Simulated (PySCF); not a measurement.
Ligand exchange on a metal centre used in film growth or etching (Zr OCH3-H). Gas-phase values, no solvent. One relaxed conformer stands for each flexible species; it need not be the lowest. In the def2 sets, heavy atoms carry core potentials. All members: neutral, multiplicity 1. Level: B3LYP-D3(BJ)/def2-TZVP // BP86-D3(BJ)/def2-SVP (PySCF), beside PBE-D3(BJ)/def2-TZVP // BP86-D3(BJ)/def2-SVP (PySCF) at the same geometries. B3LYP has the VWN-RPA correlation part, as in Gaussian.  Orbital energies are measured against the vacuum level.

```csv
species,"LUMO, PBE (eV)","LUMO, B3LYP-D3(BJ) (eV)"
[Zr(H)4],-3.52,-2.76
[Zr(OCH3)(H)3],-2.56,-1.94
[Zr(OCH3)2(H)2],-2.10,withheld
[Zr(OCH3)3(H)],-1.04,-0.41
[Zr(OCH3)4],-0.54,-0.12
```

### Question
Fit y = a + b·x, y being the LUMO at the first level, to the 4 complete rows by least squares, with x = the PBE value in eV. Give a, b and the rms residual, and predict the withheld value.

### Answer
Means of the 4 rows: x̄ = -1.915, ȳ = -1.3075 eV. Σ(x − x̄)² = 5.6483 and Σ(x − x̄)(y − ȳ) = 5.1573, so b = 0.913 and a = ȳ − b·x̄ = 0.441 eV. The rms residual is 0.064 eV. At x = -2.1 the line gives -1.48 eV. The run for [Zr(OCH3)2(H)2] gave -1.51 eV, so the line is off by 0.03 eV, within twice the rms residual.

Codes: PySCF.
